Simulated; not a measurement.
Results of a calculation; reference values are marked as such.
Species: Np33+. Configuration: [Kr] 4d10 4f14 (the NIST ground configuration).

Level of theory: non-relativistic Kohn-Sham, LDA (Slater exchange, Perdew-Wang correlation), spin-unpolarised, spherical densities, point nucleus; relativity is left out, which matters for an element this heavy (a radial shooting solver on a logarithmic mesh with Libxc functionals).

Energy parts (hartree):
part                       energy
total                 -25825.9544
kinetic                25820.3152
electron-nucleus      -59018.3456
Hartree                 7766.5832
exchange-correlation    -394.5072

Orbitals (lengths in bohr, moments of r in powers of bohr; <r^-3> diverges for s and p1/2):
| orbital | occ. | eigenvalue (hartree) | <r> | <r^2> | <r^-3> |
|---|---|---|---|---|---|
| 1s | 2 | -3810.107 | 0.01627 | 0.0003534 | - |
| 2s | 2 | -691.9988 | 0.06802 | 0.005417 | - |
| 2p | 6 | -671.1977 | 0.05733 | 0.003974 | 29120 |
| 3s | 2 | -200.9317 | 0.1690 | 0.03250 | - |
| 3p | 6 | -190.7095 | 0.1601 | 0.02960 | 6631 |
| 3d | 10 | -171.5920 | 0.1386 | 0.02233 | 1210 |
| 4s | 2 | -75.73211 | 0.3557 | 0.1420 | - |
| 4p | 6 | -70.97080 | 0.3540 | 0.1416 | 1777 |
| 4d | 10 | -62.09135 | 0.3475 | 0.1381 | 300.7 |
| 4f | 14 | -49.81095 | 0.3281 | 0.1241 | 79.44 |

The highest occupied level is 4f at -1355.4 eV. For comparison, the ionisation energy in NIST's Atomic Spectra Database is 1280 eV (theoretical). In exact Kohn-Sham theory the highest level is minus the ionisation energy; the functional's error, spin-orbit coupling or QED terms that a run lacks, the filling of open shells and the uncertainty of a tabulated value can all part the two. The density falls to 0.001 e/bohr^3 at r = 1.09 bohr. The electron density at the nucleus is 5.792e+05 e/bohr^3. Summed over all electrons, <r^2> = 4.754 bohr^2, which gives a Langevin (diamagnetic) susceptibility term of -3.77 x 10^-6 cm^3/mol.

Time and hardware: the run behind this took 0.07 s of wall time on one thread (processor not recorded).
